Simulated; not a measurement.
Results of a calculation; reference values are marked as such.
All-electron atom: Hf4+ in [Xe] 4f14 (the NIST ground configuration). Level of theory: scalar-relativistic Kohn-Sham, r2SCAN, spin-polarised, spherical densities, finite nucleus; meta-GGA in the generalised Kohn-Sham scheme; Fermi nuclear charge, rms radius 5.347 fm (a radial shooting solver on a logarithmic mesh with Libxc functionals).

Normalised radial functions P(r) = r R(r), r in bohr:

```
   r/bohr * 4f, o 5d (the largest magnitude, 1.22, reaches the edge; | marks zero, & curves that meet)
0.0006971                             &
0.0009297                             &
  0.00124                             &
 0.001654                             &
 0.002188                             &
 0.002919                             &
 0.003893                             &
 0.005192                             &
 0.006925                             &
 0.009236                             &
  0.01232                             &
  0.01643                             &
  0.02174                             &
    0.029                             *o
  0.03867                             *o
  0.05158                             * o
  0.06879                             |*  o
  0.09176                             |  * o
   0.1224                             |    &
   0.1632                             |   o     *
    0.216                             o               *
    0.288                        o    |                     *
   0.3842                     o       |                          *
   0.5124                       o     |                          *
   0.6834                             |o                     *
   0.9115                             |         o      *
    1.216                             |          *     o
    1.622                             |     *           o
    2.146                             | *           o
    2.862                             |*      o
    3.817                             *  o
     5.09                             *o
```

4f: eigenvalue -58.042 eV, 0 radial nodes, <r> = 0.668 bohr, 90 % of the charge inside 1.13 bohr. 5d (empty): eigenvalue -38.066 eV, 2 radial nodes at r = 0.220, 0.663 bohr, <r> = 1.78 bohr, 90 % of the charge inside 2.66 bohr.

Cost: the run behind this took 0.27 s of wall time on one thread (processor not recorded).
